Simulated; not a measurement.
Reaction (formal exchange of groups at a B–B bond): `NBBF` + `C[SiH2]CF` → `C[SiH2]C(F)BF` + `BN`

Isolated molecules relaxed with PBE0-D4/def2-TZVP; ΔE leaves out vibrations. CCSD(T)/CBS is the MP2 limit (def2-TZVPP, def2-QZVPP) plus CCSD(T) − MP2 in def2-TZVPP, frozen cores. This one scheme is used for every species. DFT in def2-TZVPP. One conformer a species, not always the lowest.

```json
{"level": "ωB97M-V", "ΔE (kJ/mol)": "-49.6"}
{"level": "r2SCAN", "ΔE (kJ/mol)": "-48.0"}
{"level": "PBE0", "ΔE (kJ/mol)": "-41.9"}
{"level": "SCS-MP2/def2-QZVPP", "ΔE (kJ/mol)": "-44.1"}
```

Q: What does CCSD(T)/CBS give? (Best estimate.)

A: the program gave: -42.9 kJ/mol. The listed levels differ from it by -6.7, -5.1, 1.0, -1.2 kJ/mol.

Largest T1 diagnostic among the species: 0.015.

The D4 term adds −4.5 kJ/mol with B3LYP and −2.6 kJ/mol with PBE0; it sums over pairs of atoms, weighted by their polarisabilities, and B3LYP, whose exchange is more repulsive, gets the larger term.

B3LYP here is the variant with VWN-RPA as its local correlation; programs differ in this.

CCSD(T)/CBS has its own doubt, a few kJ/mol and more with outer-core shells, so smaller differences from it don't rank the levels.

Wall times of runs on species here: PBE0-D4/def2-TZVP vibrational analysis (3 runs), 9 s to 3.1 min each. They ran on 2 threads of Arm Neoverse V1 or Intel Xeon Platinum 8488C (where recorded). Some shared hosts; development build.
